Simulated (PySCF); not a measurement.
Isomers of C2H3NSe. The calculation used PBE0-D3(BJ)/def2-SVP geometry optimisation, gas phase (PySCF). Energies are electronic, without zero-point or thermal terms, for one conformer each. No frequencies were run at this level. Point groups hold within 0.08 Å.

Problem. Order them by energy at this level, lowest first, and give relative energies in kcal/mol.
A. `[N:1]#[C:2][CH2:3][SeH:4]` with C2–C3–Se4–H 63°
B. methyl selenocyanate (`C(#N)[Se]C`)

Solution. A (0.0), B (3.2).

```tsv
SMILES	E (Eh)	E rel (kcal/mol)	dipole (D)	point group	A, B, C (MHz)
N#CC[SeH]	-2533.46410	0.0	3.20	–	20480, 2099, 1951
C[Se]C#N	-2533.45905	3.2	4.19	Cs	10291, 3467, 2638
```

Problem. As an exercise, what shares would exp(−E/RT) give at 2000 K from these electronic energies alone (no entropy, no degeneracies)?

Solution. RT = 3.974 kcal/mol: N#CC[SeH] 68.9 %, C[Se]C#N 31.1 %.

***

Isomers of C3H6Ge. Computed, not measured: PBE0-D3(BJ)/def2-SVP geometry optimisation, gas phase (PySCF 2.14.0). Energies are electronic, without zero-point or thermal terms, for one conformer each. No frequencies were run at this level. Point groups hold within 0.08 Å.

Question: Order them by energy at this level, lowest first, and give relative energies in kcal/mol.
A. `CC#[C][GeH3]`
B. `C#[C][GeH2][CH3]`

Answer: A (0.0), B (2.0).

Neighbours under 2.5 kcal/mol apart (CC#[C][GeH3] and C#[C][GeH2][CH3]) can change places with a better method, another conformer or zero-point energy.

```csv
SMILES,E (Eh),E rel (kcal/mol),dipole (D),point group,"A, B, C (MHz)"
CC#[C][GeH3],-2194.11195,0.0,1.15,C3v,"52896, 1456, 1456"
C#[C][GeH2][CH3],-2194.10873,2.0,0.80,Cs,"10649, 2900, 2382"
```

***

These 2 structures share the formula C5H7Cl. Computed with PySCF, PBE0-D3(BJ)/def2-SVP geometry optimisation, gas phase. Energies are electronic, without zero-point or thermal terms, for one conformer each. No frequencies were run at this level. Point groups hold within 0.08 Å.

Question: Order them by energy at this level, lowest first, and give relative energies in kJ/mol.
A. `[CH3:1]/[CH:2]=[CH:3]/[CH:4]=[CH:5]/[Cl:6]` with C2–C3–C4–C5 180°
B. `[CH2:1]=[C:2]([Cl:3])/[CH:4]=[CH:5]\[CH3:6]` with C1–C2–C4–C5 -179°

Answer: A (0.0), B (15.5).

```
       SMILES      E (Eh)  E rel (kJ/mol)  dipole (D)  point group        A, B, C (MHz)
 C/C=C/C=C/Cl  -654.24290             0.0        1.97           Cs  25343, 834.3, 811.8
C=C(Cl)/C=C\C  -654.23700            15.5        1.14           Cs     4228, 2312, 1509
```

Run times: 6 timed runs behind this (PBE0-D3(BJ)/def2-SVP geometry optimisation; inputs of 7 to 13 atoms) took 16 to 43 s of wall time each (median 24 s), on one thread of Intel Xeon Platinum 8259CL or Intel Xeon Platinum 8488C (where recorded). Some hosts were shared, so the times are rough.
